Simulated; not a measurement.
FH5O2Si2, SMILES `O[SiH2]O[SiH2]F`. Total charge 0; spin multiplicity 1.

```json
{"atom": "O1", "x (Å)": "-2.054", "y (Å)": "-0.763", "z (Å)": "0.969"}
{"atom": "Si2", "x (Å)": "-0.419", "y (Å)": "-0.780", "z (Å)": "1.006"}
{"atom": "O3", "x (Å)": "0.208", "y (Å)": "0.413", "z (Å)": "0.078"}
{"atom": "Si4", "x (Å)": "0.955", "y (Å)": "0.851", "z (Å)": "-1.288"}
{"atom": "F5", "x (Å)": "2.508", "y (Å)": "1.046", "z (Å)": "-0.991"}
{"atom": "H6", "x (Å)": "-2.514", "y (Å)": "-0.063", "z (Å)": "1.433"}
{"atom": "H7", "x (Å)": "-0.024", "y (Å)": "-2.096", "z (Å)": "0.459"}
{"atom": "H8", "x (Å)": "0.084", "y (Å)": "-0.553", "z (Å)": "2.381"}
{"atom": "H9", "x (Å)": "0.834", "y (Å)": "-0.209", "z (Å)": "-2.314"}
{"atom": "H10", "x (Å)": "0.422", "y (Å)": "2.154", "z (Å)": "-1.733"}
```

Question: What are the harmonic wavenumbers in cm⁻¹ at PBE0-D4/def2-TZVP (finite differences of forces, unscaled)? (Best estimate.)

Answer: The calculation gave: 24, 32, 91, 220, 260, 368, 608, 642, 709, 746, 780, 851, 881, 909, 929, 967, 975, 988, 1141, 2241, 2251, 2263, 2270, 3927.

Question: Is this a minimum?

Answer: Yes, all 24 modes are real.

Question: Give the ideal-gas thermochemistry at 298.15 K and 1 bar (rigid rotor, harmonic oscillator; point group C1, symmetry number 1).

Answer: Zero-point energy 150.0 kJ/mol; H(298) − E = 172.5 kJ/mol; entropy 378.0 J/(mol·K), of which translation 167.7, rotation 114.3, vibration 96.0; G(298) − E = 59.8 kJ/mol. Modes under 100 cm⁻¹ are hindered rotations or soft bends, so the harmonic entropy is rough.

Wall-clock times of runs on this molecule (10 atoms): PBE0-D4/def2-TZVP relaxation, 52 s; PBE0-D4/def2-TZVP vibrational analysis, 2 min. They ran on 4 threads of Arm Neoverse V1. The hosts were shared, and the program was a development build.
